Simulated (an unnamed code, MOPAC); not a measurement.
System: HBr₂, net charge -1, singlet state. SMILES: Br.[Br-]

Atoms: Br1, H2, Br3. Bonds: Br1-H2, H2-Br3.

Bond lengths (Å) and angles (degrees) optimised at AM1 with MOPAC; PM7 with MOPAC; MNDO with MOPAC; MP2/6-31G* with LANL2DZ past Ar with the unnamed code, each started from the B3LYP-D3(BJ)/def2-TZVP structure (unnamed code) of the last column, so a symmetry of the start is kept, and a level's structure may be a saddle point where no wavenumbers were computed. Functionals hold no dispersion term unless named; 6-31G* is Cartesian.

```csv
coordinate,AM1,PM7,MNDO,MP2/6-31G* with LANL2DZ past Ar,B3LYP-D3(BJ)/def2-TZVP
Br1-H2,1.692,1.729,1.672,1.780,1.725
H2-Br3,1.692,1.729,1.672,1.780,1.725
Br1-H2-Br3,180.0,180.0,180.0,180.0,180.0
```

Mean signed difference of all bond lengths from B3LYP-D3(BJ)/def2-TZVP: AM1 -0.033 Å, PM7 0.004 Å, MNDO -0.053 Å, MP2/6-31G* with LANL2DZ past Ar 0.055 Å.
